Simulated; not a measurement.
Results of a calculation; reference values are marked as such.
The einsteinium ion Es+, 98 electrons, occupied as [Rn] 5f11 6d1 (not the ground configuration).

Level of theory: scalar-relativistic Kohn-Sham, BLYP, spin-polarised, spherical densities, finite nucleus; open shells are filled with parallel spins first (spin-orbit coupling, left out, can overturn this in heavy ions); Fermi nuclear charge, rms radius 5.85 fm (estimated from 0.836 A^(1/3) + 0.57 fm) (a radial shooting solver on a logarithmic mesh with Libxc functionals).

Energy parts (hartree):
part                       energy
total                 -33795.5769
kinetic                41069.0101
electron-nucleus      -86753.3859
Hartree                12430.1139
exchange-correlation    -541.3150

Orbitals (lengths in bohr, moments of r in powers of bohr; r(max) is where P^2 peaks; r(90%) holds 90 % of the orbital's charge):
orbital,occ.,eigenvalue (hartree),r(90%),<r^2>,r(max)
1s down,1,-5108.292,0.0228,0.0002114,0.007065
1s up,1,-5108.292,0.0228,0.0002114,0.007065
2s up,1,-983.2611,0.0802,0.003125,0.04297
2s down,1,-983.2603,0.0802,0.003125,0.04297
2p up,3,-794.1924,0.0799,0.002916,0.03756
2p down,3,-794.1916,0.0799,0.002916,0.03756
3s up,1,-254.1019,0.195,0.02005,0.1223
3s down,1,-254.0872,0.194,0.02005,0.1223
3p up,3,-202.4893,0.207,0.02219,0.1269
3p down,3,-202.4736,0.207,0.02218,0.1269
3d up,5,-162.6100,0.195,0.01860,0.1042
3d down,5,-162.5974,0.195,0.01860,0.1041
4s up,1,-67.53333,0.406,0.09108,0.2713
4s down,1,-67.52364,0.406,0.09108,0.2713
4p up,3,-50.72211,0.446,0.1086,0.2936
4p down,3,-50.71407,0.446,0.1086,0.2936
4d up,5,-35.53634,0.472,0.1175,0.2960
4d down,5,-35.52731,0.471,0.1174,0.2961
4f up,7,-20.08076,0.476,0.1117,0.2535
4f down,7,-20.06649,0.476,0.1117,0.2536
5s up,1,-15.60417,0.814,0.3735,0.5532
5s down,1,-15.55906,0.813,0.3728,0.5528
5p up,3,-10.23291,0.930,0.4816,0.6189
5p down,3,-10.17575,0.929,0.4806,0.6184
5d up,5,-5.06641,1.10,0.6525,0.6908
5d down,5,-5.00061,1.10,0.6515,0.6900
6s up,1,-2.36067,1.82,1.823,1.162
6s down,1,-2.30087,1.83,1.834,1.163
6p up,3,-1.13023,2.38,3.014,1.419
6p down,3,-1.08276,2.40,3.058,1.424
5f up,7,-0.40048,1.87,1.666,0.8471
5f down,4,-0.33648,1.92,1.743,0.8469
6d up,1,-0.22381,4.94,11.54,2.293
6d down,0,-0.20011,5.22,12.75,2.366

The highest occupied level is 6d up at -6.090 eV. Summed over all electrons, <r^2> = 66.16 bohr^2, which gives a Langevin (diamagnetic) susceptibility term of -52.4 x 10^-6 cm^3/mol. The spin density at the nucleus is -20.06 e/bohr^3 (1s 0.00, 2s -2.29, 3s -13.53, 4s 13.10, 5s -46.29, 6s 28.94). The density falls to 0.001 e/bohr^3 at r = 4.15 bohr. Spin moment in Bohr magnetons: 4. The electron density at the nucleus is 1.256e+07 e/bohr^3 (large components only).

The run behind this took 0.37 s on one thread (processor not recorded).
